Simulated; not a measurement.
A geometry optimisation was started from the structure below. [H3O4S]+ (intended: SMILES O=S(O)(O)=[OH+]), flat 2D drawing taken as the geometry.

```xyz
8

O     -0.6846     1.8242     0.0000
S     -0.2366     0.4028     0.0000
O      0.2115    -1.0185     0.0000
O     -1.6580    -0.0452     0.0000
O      1.1848     0.8509     0.0000
H      1.1537    -1.2275     0.0000
H     -1.8666    -0.9859     0.0000
H      1.8959     0.1992     0.0000
```
Charge +1, spin multiplicity 1.

Level of theory: PBE-D3(BJ)/def2-TZVP, restricted.

After 8 energy evaluations the energy has fallen by 32.4 kcal/mol and the intended bonds are there. The end point (Cs): saddle of order 2, 342i, 136i cm⁻¹. The lowest imaginary mode moves mainly H8, H6. The symmetry of the start probably held the run here.
Displaced along the imaginary mode, the structure relaxes by a further 85.3 kcal/mol and now the bonds are those of the previous point (now against before: O–S 1.41/1.54/1.55/1.57 against 1.46/1.63/1.65/1.67 Å; sorted bond angles differing by up to 60°). The end point (C1): minimum.

Final geometry:
Bond lengths (Å): O1–S2 1.415, S2–O3 1.566, S2–O4 1.551, S2–O5 1.544, O3–H6 0.989, O4–H7 0.988, O5–H8 0.988; angles (°): O1–S2–O3 115.5, O1–S2–O4 118.9, O1–S2–O5 111.1, O3–S2–O4 100.9, O3–S2–O5 107.8, O4–S2–O5 101.2, S2–O3–H6 111.9, S2–O4–H7 113.6, S2–O5–H8 115.1.

Another start of this set ends 1.01 kcal/mol lower at this level (same bonds; that end against this one: another conformation, H–O–S–O torsions 40/88° against 32/52/54/73/93°; C3). Bonds are judged by distance (1.2 times the sum of covalent radii, 1.32 for bridging hydrogen, 1.5 where pieces are held stiffly; atoms across a flat four-ring of two O, N, S or halogen bridges, and doubly bridged s-block atoms, are not joined).
